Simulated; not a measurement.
A set of 12 reactions (redistribution), with CCSD(T)/CBS values in kJ/mol:

| reaction | ΔE |
| --- | --- |
| `[SiH3][SbH2]` + `C[SiH2][AlH][CH2]Cl` → `Cl[SiH2][SbH2]` + `[CH3][AlH][SiH2]C` | -143.8 |
| `[Cl][In]([Cl])[I]` + `B1C[SiH2][SiH2]1` → `[Cl][InH][I]` + `Cl[SiH]1CB[SiH2]1` | 15.0 |
| `C[SiH]1C=N1` + `C[CH2][Sn][Br]` → `Br[SiH]1C=N1` + `C[CH2][Sn][CH3]` | 96.7 |
| `C[AsH][SiH3]` + `[AlH2][SiH2]Cl` → `C[AsH][AlH2]` + `[SiH3][SiH2]Cl` | -25.0 |
| `CO[SiH2][SiH2]N` + `ClC1O[SiH2]1` → `CO[SiH2]Cl` + `N[SiH2]C1O[SiH2]1` | -189.8 |
| `[F][Ti]([F])([F])[Cl]` + `C[S][Zn][S]C` → `C[S][Ti]([F])([F])[Cl]` + `C[S][Zn][F]` | 69.4 |
| `C[SiH]1C=N1` + `N=CNBCl` → `N=C[SiH]1C=N1` + `CNBCl` | 48.0 |
| `C#CB(C)CCl` + `[CH3][GeH]([Cl])[Cl]` → `C#CB(C)C` + `Cl[CH2][GeH]([Cl])[Cl]` | 18.8 |
| `[CH3][Mo](=[O])(=[O])[F]` + `CO[SiH3]` → `C[O][Mo](=[O])(=[O])[F]` + `C[SiH3]` | -21.1 |
| `[OH][Ga]([F])[SH]` + `COB[SiH3]` → `[F][GaH][SH]` + `OCOB[SiH3]` | 111.2 |
| `[CH3][GaH][CH3]` + `BCOC` → `[CH3][GaH2]` + `CBCOC` | -18.0 |
| `[F][AlH][CH2][SiH3]` + `[OH][Al]([F])[SH]` → `[OH][Al]([SH])[AlH][F]` + `FC[SiH3]` | 303.8 |

Calculated with an electronic-structure code (gas phase, PBE0-D4/def2-TZVP geometries, no zero-point term in ΔE). CCSD(T)/CBS is the MP2 limit (def2-TZVPP, def2-QZVPP) plus CCSD(T) − MP2 in def2-TZVPP, frozen cores. This one scheme is used for every species. Functionals use def2-TZVPP. B3LYP here is the variant with VWN-RPA as its local correlation; programs differ in this. Elements past krypton have def2 core potentials. For As, Br, Ga, Ge, I, In, Mo, Sb, Sn, Ti outer-core shells are correlated without core-valence functions, which leaves a few kJ/mol of doubt a bond. Scalar relativity is left out up to krypton. Each species was taken in one conformer, which may not be the lowest. Close contacts that the SMILES don't draw, and that count in the energies: Cl···Al 2.46 Å in `C[SiH2][AlH][CH2]Cl`.

**Question.** Give the mean, mean absolute and largest difference (level minus CCSD(T)/CBS, kJ/mol) for: PBE-D4, B3LYP-D4, ωB97X-V, ωB97M-V, B2PLYP, r2SCAN, B3LYP, MP2/def2-TZVPP, CCSD/def2-TZVPP, CCSD(T)/def2-TZVPP, HF/def2-QZVPP, MP2/def2-QZVPP, MP2/CBS(def2), CCSD/CBS(def2). (An estimate is asked.)

**Answer.** The calculation gave: 
| level | mean | mean absolute | largest |
| --- | --- | --- | --- |
| PBE-D4 | -1.5 | 10.9 | -32.0 |
| B3LYP-D4 | -0.7 | 6.2 | -14.1 |
| ωB97X-V | -0.8 | 7.5 | 19.5 |
| ωB97M-V | -0.3 | 4.7 | 17.8 |
| B2PLYP | -0.1 | 3.1 | -9.9 |
| r2SCAN | 0.0 | 6.1 | -16.5 |
| B3LYP | -0.2 | 6.3 | -17.5 |
| MP2/def2-TZVPP | 1.1 | 5.1 | 18.5 |
| CCSD/def2-TZVPP | 0.8 | 2.9 | 15.1 |
| CCSD(T)/def2-TZVPP | 0.2 | 2.6 | 6.9 |
| HF/def2-QZVPP | 0.4 | 7.9 | 26.6 |
| MP2/def2-QZVPP | 0.9 | 5.8 | 21.8 |
| MP2/CBS(def2) | 0.9 | 6.1 | 22.7 |
| CCSD/CBS(def2) | 0.6 | 2.3 | 8.2 |

The largest T1 diagnostic in the set is 0.025, for `[CH3][Mo](=[O])(=[O])[F]` (customary mark 0.02).

CCSD(T)/CBS is a level of theory with its own doubt, and the functionals carry their triple-zeta basis error, so these figures describe this set and don't rank the functionals.

Wall-clock times of runs on species here (4 to 14 atoms): PBE-D4/def2-TZVPP single point (47 runs), 0.75 to 13 s each on 2 to 4 threads, plus one NVIDIA H100 GPU for 2 of the runs; B3LYP-D4/def2-TZVPP single point (47 runs), 0.9 to 8.5 s each on 2 to 4 threads, plus one NVIDIA H100 GPU for 2 of the runs; B97M-V/def2-TZVPP single point (42 runs), 2.4 to 18 s each on 2 to 4 threads, plus one NVIDIA H100 GPU for 2 of the runs; CCSD(T)/def2-QZVPP single point (4 runs), 6.5 s to 2.6 min each on one NVIDIA H100 GPU, with 2 to 3 threads; PBE0-D4/def2-TZVP relaxation (47 runs), 2.9 s to 2.4 min each on 2 to 4 threads, plus one NVIDIA H100 GPU for 2 of the runs; PBE0-D4/def2-TZVP vibrational analysis (42 runs), 18 s to 10 min each on 2 to 4 threads, plus one NVIDIA H100 GPU for 2 of the runs. They ran on various AMD EPYC, Arm Neoverse and Intel Xeon processors (where recorded). Some hosts and some GPUs were shared with other jobs. The program was a development build.
